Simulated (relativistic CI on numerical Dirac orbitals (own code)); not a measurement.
What each ingredient does to the levels of Ac XXXVI

Base calculation: Dirac-Coulomb-Breit CI, KLI orbitals optimised for each configuration, QED by a radiative potential, unscaled Slater integrals.

Configuration list (outside the closed core [Ar] 3d10 4p6 4d10): 4s²4f⁸, 4s²4f⁷5s, 4s²4f⁶5s², 4s4f⁹, 4f¹⁰, 4f⁹5s. Levels of other configurations are missing.

Variants: (1) valence Slater integrals scaled by 0.9; (2) Breit term removed; (3) non-relativistic limit. Shifts of the energy above 4s²4f⁸ ⁷F6, in cm⁻¹, for the lowest level and the first level of each name with at least 55 % of one term (blank where a level changes its place among those of its configuration and J or its character, or is not in the variant):

```csv
Level,Base,Δ(1),Δ(2),Δ(3)
4s²4f⁸ ⁷F6,0.0,0.0,0.0,0.0
4s²4f⁸ ⁷F5,48678.0,+2708.4,+1903.2,-48677.9
4s²4f⁸ ³O12,191717.6,-6879.6,+13638.5,-61007.2
4s²4f⁸ ³M10,212412.3,-8568.4,+10258.2,-78753.1
```

At this charge energies of transitions that change n are usually good to better than 1 %, and those within a shell (Δn = 0) to a few per cent. Terms inside the open d or f shell come out 10 to 20 % too wide with unscaled integrals.

Ionisation energy from the two ground configurations alone: base 1455.98 eV; valence Slater integrals scaled by 0.9 1456.59 eV. The NIST ASD value (theoretical) is 1460 eV.

LS names give the leading component of a level, which can be under half, so a name can repeat, a term be missing and a line seem to break the LS rules.

Run times: 4 timed runs behind this took 0.51 to 0.68 s of wall time each, on one thread (processor not recorded).
